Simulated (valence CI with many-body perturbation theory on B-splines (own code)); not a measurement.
## E1 line list for Ac74+

Calculated by relativistic CI+MBPT: five valence electrons over a frozen Dirac-Fock core [Ne], a basis of 11 s, 11 p, 10 d, 8 f, 5 g, 2 h functions for each j, with the one-electron correlation potential Σ1 (screened to all orders), the two-electron term Σ2, the three-electron term Σ3, Breit, model QED; selected single and double excitations, second order for the rest, scaled by the run's own slope (own B-spline code, finite nucleus).

The last digits are not significant, and no measured levels were compared; by estimate large intervals hold to a few tenths of a per cent, small ones and those within an open d or f shell to about a per cent. Among the levels kept, up to 3300 cm⁻¹ of a level comes from second order outside the variational space, and about a tenth of that is noise between levels of different J, which matters for small intervals.

Lines 101 to 150 of 586 in falling wavelength, among levels below 2664.0 eV, chosen from the strongest by gf and those to the six lowest levels. Wavelengths and rates use the calculated energies. Electric multipoles are in the length gauge, E1 and E2 with the static RPA response of the core. Weak lines are less certain than strong ones. Lines between different terms over intervals too small for the method are left out, as are lines whose strength nearly cancels. The highest levels of a list are the least certain.

Levels are named by their leading jj configuration (3d3/2^4 stands for four electrons in 3d with j = 3/2), which in mixed levels can hold well under half, so a name can repeat and another be missing. Letters in brackets count levels of one name in rising energy.

```tsv
λ vac (Å)	Upper	Lower	A (s⁻¹)	S (a.u.)
25.73	(3s^2 3p1/2 3p3/2 3d5/2) J=3/2 [a]	(3s^2 3p1/2 3p3/2^2) J=5/2	5.61e+10	1.89e-03
25.71	(3s^2 3p3/2 3d3/2 3d5/2) J=9/2 [a]	(3s^2 3p3/2^2 3d3/2) J=7/2	6.61e+10	5.55e-03
25.63	(3s^2 3p1/2 3d5/2^2) J=9/2	(3s^2 3p1/2 3p3/2 3d5/2) J=7/2 [b]	9.51e+11	7.90e-02
25.62	(3s^2 3p1/2 3d5/2^2) J=7/2	(3s^2 3p1/2 3p3/2 3d5/2) J=5/2 [b]	1.06e+12	7.03e-02
25.60	(3s^2 3p1/2 3d5/2^2) J=5/2	(3s^2 3p1/2 3p3/2 3d5/2) J=3/2 [b]	3.82e+11	1.90e-02
25.58	(3s 3p1/2^2 3d5/2^2) J=7/2	(3s 3p1/2^2 3p3/2 3d5/2) J=5/2 [b]	6.89e+11	4.55e-02
25.58	(3s 3p1/2 3p3/2^2 3d5/2) J=7/2 [b]	(3s 3p1/2 3p3/2^3) J=5/2	9.08e+10	6.00e-03
25.51	(3s^2 3p1/2 3p3/2 3d5/2) J=5/2 [a]	(3s^2 3p1/2 3p3/2^2) J=5/2	2.95e+11	1.45e-02
25.48	(3s^2 3p3/2 3d3/2 3d5/2) J=3/2 [a]	(3s^2 3p3/2^2 3d3/2) J=1/2	1.99e+11	6.51e-03
25.44	(3s^2 3p3/2 3d3/2 3d5/2) J=5/2 [b]	(3s^2 3p3/2^2 3d3/2) J=3/2 [a]	1.33e+11	6.46e-03
25.39	(3s 3p1/2^2 3d5/2^2) J=3/2	(3s 3p1/2^2 3p3/2 3d5/2) J=3/2 [b]	2.49e+11	8.05e-03
25.39	(3s^2 3p1/2 3d3/2 3d5/2) J=7/2 [a]	(3s^2 3p1/2 3p3/2 3d3/2) J=7/2	1.55e+11	1.00e-02
25.38	(3s 3p1/2^2 3d3/2 3d5/2) J=3/2 [b]	(3s 3p1/2^2 3p3/2 3d3/2) J=1/2 [b]	1.91e+11	6.18e-03
25.31	(3s^2 3p3/2 3d3/2 3d5/2) J=3/2 [a]	(3s^2 3p3/2^2 3d3/2) J=3/2 [a]	1.80e+11	5.77e-03
25.18	(3s 3p1/2^2 3d5/2^2) J=3/2	(3s 3p1/2^2 3p3/2 3d5/2) J=5/2 [b]	1.44e+11	4.54e-03
25.17	(3s^2 3p1/2 3d3/2 3d5/2) J=5/2 [b]	(3s^2 3p1/2 3p3/2 3d3/2) J=3/2 [b]	6.39e+11	3.02e-02
25.11	(3s^2 3p3/2 3d3/2 3d5/2) J=1/2 [a]	(3s^2 3p3/2^2 3d3/2) J=1/2	2.99e+11	4.67e-03
25.08	(3s 3p1/2^2 3d5/2^2) J=3/2	(3s 3p1/2^2 3p3/2 3d5/2) J=1/2	3.39e+11	1.06e-02
25.06	(3s 3p1/2^2 3d5/2^2) J=9/2	(3s 3p1/2^2 3p3/2 3d5/2) J=7/2 [a]	6.76e+11	5.25e-02
25.05	(3s 3p1/2^2 3d3/2 3d5/2) J=7/2 [b]	(3s 3p1/2^2 3p3/2 3d3/2) J=5/2 [b]	3.95e+11	2.45e-02
25.03	(3s 3p1/2 3p3/2^2 3d5/2) J=3/2 [b]	(3s 3p1/2 3p3/2^3) J=5/2	3.87e+11	1.20e-02
25.02	(3s 3p1/2 3p3/2^2 3d5/2) J=3/2 [c]	(3s 3p1/2 3p3/2^3) J=1/2	1.87e+11	5.77e-03
25.02	(3s^2 3p1/2 3d5/2^2) J=5/2	(3s^2 3p1/2 3p3/2 3d5/2) J=7/2 [b]	2.16e+11	1.00e-02
25.00	(3s^2 3p1/2 3p3/2 3d5/2) J=3/2 [a]	(3s^2 3p1/2 3p3/2^2) J=3/2	4.55e+11	1.40e-02
25.00	(3s 3p1/2^2 3d3/2 3d5/2) J=1/2	(3s 3p1/2^2 3p3/2 3d3/2) J=1/2 [b]	4.94e+11	7.62e-03
25.00	(3s 3p1/2^2 3d3/2 3d5/2) J=5/2 [b]	(3s 3p1/2^2 3p3/2 3d3/2) J=3/2 [b]	3.29e+11	1.52e-02
24.99	(3s^2 3p3/2 3d3/2 3d5/2) J=5/2 [b]	(3s^2 3p3/2^2 3d3/2) J=5/2	2.68e+11	1.24e-02
24.83	(3s^2 3p3/2 3d3/2 3d5/2) J=7/2 [b]	(3s^2 3p3/2^2 3d3/2) J=7/2	5.17e+11	3.12e-02
24.82	(3s 3p1/2 3p3/2^2 3d5/2) J=5/2 [a]	(3s 3p1/2 3p3/2^3) J=3/2 [a]	1.96e+11	8.88e-03
24.79	(3s 3p1/2^2 3p3/2 3d5/2) J=5/2 [a]	(3s 3p1/2^2 3p3/2^2) J=5/2	4.86e+11	2.19e-02
24.79	(3s^2 3p1/2 3p3/2 3d5/2) J=5/2 [a]	(3s^2 3p1/2 3p3/2^2) J=3/2	1.72e+11	7.75e-03
24.78	(3s^2 3p1/2^2 3d5/2) J=5/2	(3s^2 3p1/2^2 3p3/2) J=3/2	6.88e+11	3.10e-02
24.76	(3s^2 3p3/2 3d3/2 3d5/2) J=5/2 [b]	(3s^2 3p3/2^2 3d3/2) J=7/2	1.09e+11	4.88e-03
24.74	(3s 3p1/2^2 3d5/2^2) J=7/2	(3s 3p1/2^2 3p3/2 3d5/2) J=7/2 [b]	3.27e+11	1.96e-02
24.72	(3s 3p1/2 3p3/2^2 3d5/2) J=1/2 [c]	(3s 3p1/2 3p3/2^3) J=3/2 [b]	4.55e+11	6.79e-03
24.67	(3s^2 3p1/2 3d3/2 3d5/2) J=5/2 [a]	(3s^2 3p1/2 3p3/2 3d3/2) J=3/2 [a]	4.79e+11	2.13e-02
24.67	(3s^2 3p3/2 3d3/2 3d5/2) J=3/2 [b]	(3s^2 3p3/2^2 3d3/2) J=3/2 [b]	7.02e+11	2.08e-02
24.66	(3s^2 3p1/2 3p3/2 3d5/2) J=3/2 [b]	(3s^2 3p1/2 3p3/2^2) J=1/2	6.99e+11	2.07e-02
24.63	(3s^2 3p1/2 3d3/2 3d5/2) J=7/2 [a]	(3s^2 3p1/2 3p3/2 3d3/2) J=5/2 [a]	5.83e+11	3.44e-02
24.63	(3s 3p1/2^2 3p3/2 3d5/2) J=1/2	(3s 3p1/2^2 3p3/2^2) J=1/2	7.21e+11	1.06e-02
24.58	(3s^2 3p1/2 3d3/2 3d5/2) J=3/2 [b]	(3s^2 3p1/2 3p3/2 3d3/2) J=3/2 [b]	1.73e+11	5.06e-03
24.56	(3s 3p1/2 3p3/2^2 3d5/2) J=1/2 [c]	(3s 3p1/2 3p3/2^3) J=1/2	5.64e+11	8.25e-03
24.54	(3s^2 3p1/2 3d3/2 3d5/2) J=9/2	(3s^2 3p1/2 3p3/2 3d3/2) J=7/2	7.42e+11	5.41e-02
24.54	(3s^2 3p1/2 3d5/2^2) J=7/2	(3s^2 3p1/2 3p3/2 3d5/2) J=5/2 [a]	8.20e+10	4.78e-03
24.50	(3s 3p1/2^2 3d3/2 3d5/2) J=7/2 [a]	(3s 3p1/2^2 3p3/2 3d3/2) J=5/2 [a]	5.45e+11	3.16e-02
24.49	(3s 3p1/2^2 3d3/2 3d5/2) J=3/2 [b]	(3s 3p1/2^2 3p3/2 3d3/2) J=3/2 [b]	3.67e+11	1.07e-02
24.46	(3s^2 3p1/2 3p3/2 3d5/2) J=1/2	(3s^2 3p1/2 3p3/2^2) J=1/2	9.61e+11	1.39e-02
24.43	(3s^2 3p1/2 3p3/2 3d5/2) J=5/2 [b]	(3s^2 3p1/2 3p3/2^2) J=5/2	2.87e+11	1.24e-02
24.43	(3s 3p1/2 3p3/2^2 3d5/2) J=3/2 [a]	(3s 3p1/2 3p3/2^3) J=3/2 [a]	5.87e+11	1.69e-02
24.42	(3s 3p1/2^2 3d5/2^2) J=5/2	(3s 3p1/2^2 3p3/2 3d5/2) J=3/2 [a]	1.51e+11	6.51e-03
```

The calculation behind this took 2.6 min (wall time) on one thread of Intel Xeon Platinum 8488C (Sapphire Rapids). The host was shared with other jobs, which can slow a run.
